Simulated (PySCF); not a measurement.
B3LYP has the VWN-RPA correlation part, as in Gaussian. 

Level of theory: B3LYP-D3(BJ)/def2-TZVP // B3LYP-D3(BJ)/def2-SVP in PySCF 2.14.0.

```python
import json, numpy as np
from pyscf import gto, dft
from fastk import lowrank_exchange
atoms = """
C     -2.562734    -1.754629     0.657208
O     -1.174016    -1.508246     0.707419
Si    -0.362330    -0.463738    -0.322857
Si    -1.082934     1.771857    -0.086900
Si     1.896044    -0.657634     0.284054
C      2.777180     0.857209    -0.548764
F      4.109955     0.884046    -0.371107
F      2.549172     0.870410    -1.883297
F      2.288323     2.025796    -0.061164
H     -2.872106    -2.166466    -0.321823
H     -2.816665    -2.490517     1.435576
H     -3.151883    -0.837431     0.844753
H     -0.539973    -0.883700    -1.750773
H     -0.461609     2.609728    -1.151164
H     -2.569881     1.847904    -0.218276
H     -0.698932     2.294834     1.255741
H      2.099243    -0.515944     1.751124
H      2.573140    -1.883478    -0.219757
"""
def scf(charge, spin, dm0=None):
    mol = gto.M(atom=atoms, basis='def2-tzvp', ecp={}, charge=charge, spin=spin, verbose=4, max_memory=5040)
    mf = dft.KS(mol, xc='b3lyp').density_fit(auxbasis="def2-universal-jkfit")
    mf.disp = 'd3bj'
    mf.grids.level = 3
    mf.conv_tol = 1e-8
    mf.max_cycle = 60
    mf.kernel(dm0)
    if not mf.converged:
        mf = mf.newton().run(mf.mo_coeff, mf.mo_occ).undo_soscf()
    return mf
mf = scf(0, 0)
lowrank_exchange(mf)  # same exchange matrices as the stock routine, built faster for response steps
e, occ = np.ravel(mf.mo_energy), np.ravel(mf.mo_occ)
ev = 27.211386245988
occupied, empty = np.sort(e[occ > 0]) * ev, np.sort(e[occ == 0]) * ev
print("highest occupied levels (eV):", np.round(occupied[-6:], 3))
print("lowest empty levels (eV):", np.round(empty[:6], 3))
res = dict(converged=bool(mf.converged), energy=mf.e_tot, dispersion=float(mf.get_dispersion()) if mf.do_disp() else 0.0, nlc=bool(mf.do_nlc()), nao=mf.mol.nao, cycles=mf.cycles,
           occupied=occupied[-8:].tolist(), empty=empty[:8].tolist(), dipole=mf.dip_moment().tolist(), s2=float(mf.spin_square()[0]),
           mulliken=mf.mulliken_pop(verbose=3)[1].tolist(), meta_lowdin=mf.mulliken_meta(verbose=3)[1].tolist())
mf.grids = dft.gen_grid.Grids(mf.mol).set(level=1).build()  # coarser grid for the response steps
for singlet, n in ((True, 6), (False, 3)):
    td = mf.TDA(); td.singlet = singlet; td.nstates = n; td.conv_tol = 1e-4; td.kernel(); td.analyze(verbose=3)
    res["singlets" if singlet else "triplets"] = dict(e=(td.e * ev).tolist(), converged=np.ravel(td.converged).tolist(), f=td.oscillator_strength().tolist() if singlet else None)
dm = mf.make_rdm1()
res["vertical"] = []
for charge, spin in [(1, 1)]:
    ion = scf(charge, spin, np.array([dm / 2, dm / 2]) if dm.ndim == 2 else dm.sum(0))
    res["vertical"].append(dict(charge=charge, spin=spin, energy=ion.e_tot, converged=bool(ion.converged), s2=float(ion.spin_square()[0]), homo=float(np.ravel(ion.mo_energy)[np.ravel(ion.mo_occ) > 0].max() * ev)))
json.dump(res, open("result.json", "w"))
```

Output (fastk is a local helper that only speeds up exchange builds; the second block of atomic charges is the meta-Löwdin one):

```
nuclear repulsion = 763.450434540805
number of shells = 141
number of NR pGTOs = 537
number of NR cGTOs = 351
basis = def2-tzvp
ecp = {}

******** <class 'pyscf.df.df_jk.DFRKS'> ********
method = DFRKS
initial guess = minao
damping factor = 0
level_shift factor = 0
DIIS = <class 'pyscf.scf.diis.CDIIS'>
diis_start_cycle = 1
diis_space = 8
diis_damp = 0
SCF conv_tol = 1e-08
SCF conv_tol_grad = None
SCF max_cycles = 60
direct_scf = False
XC library pyscf.dft.libxc version 7.1.2
    S. Lehtola, C. Steigemann, M. J. T. Oliveira, and M. A. L. Marques,  SoftwareX 7, 1–5 (2018)
XC functionals = b3lyp
    P. J. Stephens, F. J. Devlin, C. F. Chabalowski, and M. J. Frisch,  J. Phys. Chem. 98, 11623 (1994)
radial grids:
    Treutler-Ahlrichs [JCP 102, 346 (1995); DOI:10.1063/1.469408] (M4) radial grids

becke partition: Becke, JCP 88, 2547 (1988); DOI:10.1063/1.454033
grids dens level: 3
symmetrized grids: False
small_rho_cutoff = 0
Initial guess from minao.
tot grids = 230920
******** <class 'pyscf.df.df.DF'> ********
auxbasis = def2-universal-jkfit
Calc dispersion correction with DFTD3.
Parameters: xc=b3lyp, version=d3bj, atm=False
init E= -1325.74730114112
  HOMO = -0.281762449374831  LUMO = -0.0766530832759837  gap/eV = 5.58131
cycle= 1 E= -1324.98860401053  delta_E= 0.759  |g|= 1.15  |ddm|= 3.19
  HOMO = -0.153366241822394  LUMO = -0.0551856282719592  gap/eV = 2.67163
cycle= 2 E= -1324.44164706607  delta_E= 0.547  |g|= 2.12  |ddm|=  1.9
  HOMO = -0.278151663493195  LUMO = -0.0451203449429693  gap/eV = 6.34111
cycle= 3 E= -1325.19969747383  delta_E= -0.758  |g|= 0.185  |ddm|=  1.5
  HOMO = -0.270824832661729  LUMO = -0.0424924764842655  gap/eV = 6.21324
cycle= 4 E= -1325.20384618095  delta_E= -0.00415  |g|= 0.124  |ddm|= 0.183
  HOMO = -0.276488799163594  LUMO = -0.0447634348297024  gap/eV = 6.30557
cycle= 5 E= -1325.20628850195  delta_E= -0.00244  |g|= 0.0139  |ddm|= 0.0696
  HOMO = -0.276378919374166  LUMO = -0.0444435051791075  gap/eV = 6.31128
cycle= 6 E= -1325.20632530728  delta_E= -3.68e-05  |g|= 0.00302  |ddm|= 0.0109
  HOMO = -0.276306015066491  LUMO = -0.0443545580872211  gap/eV = 6.31172
cycle= 7 E= -1325.20632762643  delta_E= -2.32e-06  |g|= 0.000828  |ddm|= 0.00287
  HOMO = -0.276343713619816  LUMO = -0.044359716619617  gap/eV = 6.31261
cycle= 8 E= -1325.20632775704  delta_E= -1.31e-07  |g|= 0.00035  |ddm|= 0.000779
  HOMO = -0.276341023174315  LUMO = -0.0443588750456489  gap/eV = 6.31256
cycle= 9 E= -1325.20632777749  delta_E= -2.05e-08  |g|= 0.000103  |ddm|= 0.000226
  HOMO = -0.276341084779228  LUMO = -0.0443604885593454  gap/eV = 6.31251
cycle= 10 E= -1325.20632777911  delta_E= -1.62e-09  |g|= 3.47e-05  |ddm|= 6.74e-05
  HOMO = -0.276340441275825  LUMO = -0.0443604699183959  gap/eV = 6.31250
Extra cycle  E= -1325.20632777884  delta_E= 2.69e-10  |g|= 5.41e-05  |ddm|= 4.64e-05
converged SCF energy = -1325.20632777884
highest occupied levels (eV): [-9.739 -9.446 -9.24  -9.103 -8.275 -7.52 ]
lowest empty levels (eV): [-1.207 -0.397  0.055  0.201  0.505  0.989]
Calc dispersion correction with DFTD3.
Parameters: xc=b3lyp, version=d3bj, atm=False
Dipole moment(X, Y, Z, Debye): -2.27288, -1.59121,  0.50682
 ** Mulliken atomic charges  **
charge of    0C =     -0.17349
charge of    1O =     -0.38197
charge of    2Si =      0.33366
charge of    3Si =      0.08334
charge of    4Si =      0.11776
charge of    5C =      0.44061
charge of    6F =     -0.17863
charge of    7F =     -0.19023
charge of    8F =     -0.18906
charge of    9H =      0.11081
charge of   10H =      0.12424
charge of   11H =      0.10975
charge of   12H =     -0.05874
charge of   13H =     -0.02566
charge of   14H =     -0.04647
charge of   15H =     -0.03516
charge of   16H =     -0.01815
charge of   17H =     -0.02259
 ** Mulliken atomic charges  **
charge of    0C =     -0.10203
charge of    1O =     -0.61391
charge of    2Si =      0.56063
charge of    3Si =      0.21285
charge of    4Si =      0.36251
charge of    5C =      0.58070
charge of    6F =     -0.27217
charge of    7F =     -0.28377
charge of    8F =     -0.28524
charge of    9H =      0.09965
charge of   10H =      0.12209
charge of   11H =      0.09966
charge of   12H =     -0.10803
charge of   13H =     -0.06982
charge of   14H =     -0.08356
charge of   15H =     -0.07825
charge of   16H =     -0.07071
charge of   17H =     -0.07060
tot grids = 72928

******** <class 'pyscf.tdscf.rks.TDA'> for <class 'pyscf.df.df_jk.DFRKS'> ********
nstates = 6 singlet
deg_eia_thresh = 1.000e-03
wfnsym = None
conv_tol = 0.0001
eigh lindep = 1e-12
eigh level_shift = 0
eigh max_cycle = 100

Excitation energies (eV)
[5.34709082 6.06403227 6.32039478 6.6815717  6.92379169 6.96693789]

** Singlet excitation energies and oscillator strengths **
Excited State   1:      5.34709 eV    231.87 nm  f=0.0252
Excited State   2:      6.06403 eV    204.46 nm  f=0.0097
Excited State   3:      6.32039 eV    196.17 nm  f=0.0933
Excited State   4:      6.68157 eV    185.56 nm  f=0.0147
Excited State   5:      6.92379 eV    179.07 nm  f=0.0615
Excited State   6:      6.96694 eV    177.96 nm  f=0.0146

******** <class 'pyscf.tdscf.rks.TDA'> for <class 'pyscf.df.df_jk.DFRKS'> ********
nstates = 3 triplet
deg_eia_thresh = 1.000e-03
wfnsym = None
conv_tol = 0.0001
eigh lindep = 1e-12
eigh level_shift = 0
eigh max_cycle = 100

Excitation energies (eV)
[4.78133244 5.53305519 5.62156355]

** Triplet excitation energies and oscillator strengths **
Excited State   1:      4.78133 eV    259.31 nm  f=0.0000
Excited State   2:      5.53306 eV    224.08 nm  f=0.0000
Excited State   3:      5.62156 eV    220.55 nm  f=0.0000

nuclear repulsion = 763.450434540805
number of shells = 141
number of NR pGTOs = 537
number of NR cGTOs = 351
basis = def2-tzvp
ecp = {}

******** <class 'pyscf.df.df_jk.DFUKS'> ********
method = DFUKS
initial guess = minao
damping factor = 0
level_shift factor = 0
DIIS = <class 'pyscf.scf.diis.CDIIS'>
diis_start_cycle = 1
diis_space = 8
diis_damp = 0
SCF conv_tol = 1e-08
SCF conv_tol_grad = None
SCF max_cycles = 60
direct_scf = False
number electrons alpha = 49  beta = 48
XC library pyscf.dft.libxc version 7.1.2
    S. Lehtola, C. Steigemann, M. J. T. Oliveira, and M. A. L. Marques,  SoftwareX 7, 1–5 (2018)
XC functionals = b3lyp
    P. J. Stephens, F. J. Devlin, C. F. Chabalowski, and M. J. Frisch,  J. Phys. Chem. 98, 11623 (1994)
radial grids:
    Treutler-Ahlrichs [JCP 102, 346 (1995); DOI:10.1063/1.469408] (M4) radial grids

becke partition: Becke, JCP 88, 2547 (1988); DOI:10.1063/1.454033
grids dens level: 3
symmetrized grids: False
small_rho_cutoff = 0
tot grids = 230920
******** <class 'pyscf.df.df.DF'> ********
auxbasis = def2-universal-jkfit
Calc dispersion correction with DFTD3.
Parameters: xc=b3lyp, version=d3bj, atm=False
init E= -1325.20632777884
  alpha nocc = 49  HOMO = -0.276343285901561  LUMO = -0.0443612420619991
  beta  nocc = 48  HOMO = -0.304115224725495  LUMO = -0.276343285901561

WARN: HOMO -0.276343285901561 >= LUMO -0.276343285901561

cycle= 1 E= -1324.82380829792  delta_E= 0.383  |g|= 0.227  |ddm|= 0.52
  alpha nocc = 49  HOMO = -0.493472585776225  LUMO = -0.278089532394134
  beta  nocc = 48  HOMO = -0.494958194918749  LUMO = -0.481679292684481
  HOMO = -0.493472585776  LUMO = -0.481679292684  gap/eV = 0.32091
cycle= 2 E= -1324.77107477122  delta_E= 0.0527  |g|= 0.416  |ddm|= 0.658
  alpha nocc = 49  HOMO = -0.498215671751281  LUMO = -0.236178921395837
  beta  nocc = 48  HOMO = -0.490235924686765  LUMO = -0.430918759502035
  HOMO = -0.490235924687  LUMO = -0.430918759502  gap/eV = 1.61410
cycle= 3 E= -1324.85455168837  delta_E= -0.0835  |g|= 0.114  |ddm|= 0.396
  alpha nocc = 49  HOMO = -0.485826307358334  LUMO = -0.222459848138871
  beta  nocc = 48  HOMO = -0.480423687042221  LUMO = -0.418291896561428
  HOMO = -0.480423687042  LUMO = -0.418291896561  gap/eV = 1.69069
cycle= 4 E= -1324.86016693698  delta_E= -0.00562  |g|= 0.0354  |ddm|= 0.105
  alpha nocc = 49  HOMO = -0.483602785367266  LUMO = -0.223413413392385
  beta  nocc = 48  HOMO = -0.477983661691415  LUMO = -0.416153520472541
  HOMO = -0.477983661691  LUMO = -0.416153520473  gap/eV = 1.68248
cycle= 5 E= -1324.86070968343  delta_E= -0.000543  |g|= 0.0192  |ddm|= 0.037
  alpha nocc = 49  HOMO = -0.484365046487177  LUMO = -0.222721949479502
  beta  nocc = 48  HOMO = -0.47915884864315  LUMO = -0.414211636818671
  HOMO = -0.479158848643  LUMO = -0.414211636819  gap/eV = 1.76730
cycle= 6 E= -1324.8608655927  delta_E= -0.000156  |g|= 0.00569  |ddm|= 0.0159
  alpha nocc = 49  HOMO = -0.48468394052645  LUMO = -0.223097780074679
  beta  nocc = 48  HOMO = -0.479583564141246  LUMO = -0.414164231967654
  HOMO = -0.479583564141  LUMO = -0.414164231968  gap/eV = 1.78015
cycle= 7 E= -1324.86087998806  delta_E= -1.44e-05  |g|= 0.00311  |ddm|= 0.00569
  alpha nocc = 49  HOMO = -0.484522106324267  LUMO = -0.223275990281242
  beta  nocc = 48  HOMO = -0.479676356041037  LUMO = -0.414188459749226
  HOMO = -0.479676356041  LUMO = -0.414188459749  gap/eV = 1.78202
cycle= 8 E= -1324.86088582517  delta_E= -5.84e-06  |g|= 0.000877  |ddm|= 0.00379
  alpha nocc = 49  HOMO = -0.484445210433468  LUMO = -0.223322265686392
  beta  nocc = 48  HOMO = -0.47972412994982  LUMO = -0.414189417857067
  HOMO = -0.47972412995  LUMO = -0.414189417857  gap/eV = 1.78329
cycle= 9 E= -1324.86088663623  delta_E= -8.11e-07  |g|= 0.000339  |ddm|= 0.00175
  alpha nocc = 49  HOMO = -0.484382448214282  LUMO = -0.223318703335993
  beta  nocc = 48  HOMO = -0.47972244717304  LUMO = -0.414188898915292
  HOMO = -0.479722447173  LUMO = -0.414188898915  gap/eV = 1.78326
cycle= 10 E= -1324.86088676194  delta_E= -1.26e-07  |g|= 0.000149  |ddm|= 0.000653
  alpha nocc = 49  HOMO = -0.484353917324683  LUMO = -0.223321197128194
  beta  nocc = 48  HOMO = -0.479724872203469  LUMO = -0.414195572681621
  HOMO = -0.479724872203  LUMO = -0.414195572682  gap/eV = 1.78314
cycle= 11 E= -1324.86088678645  delta_E= -2.45e-08  |g|= 9.06e-05  |ddm|= 0.000332
  alpha nocc = 49  HOMO = -0.484354226958254  LUMO = -0.223328497847241
  beta  nocc = 48  HOMO = -0.479735687620878  LUMO = -0.41420284375836
  HOMO = -0.479735687621  LUMO = -0.414202843758  gap/eV = 1.78324
cycle= 12 E= -1324.86088679151  delta_E= -5.06e-09  |g|= 4e-05  |ddm|= 0.000118
  alpha nocc = 49  HOMO = -0.484340542611482  LUMO = -0.223320847873719
  beta  nocc = 48  HOMO = -0.479729896584351  LUMO = -0.414199234305627
  HOMO = -0.479729896584  LUMO = -0.414199234306  gap/eV = 1.78318
Extra cycle  E= -1324.86088679029  delta_E= 1.22e-09  |g|= 7.46e-05  |ddm|= 8.01e-05
converged SCF energy = -1324.86088679029  <S^2> = 0.75547458  2S+1 = 2.0054671
```

Cost: roughly 10 core-minutes.
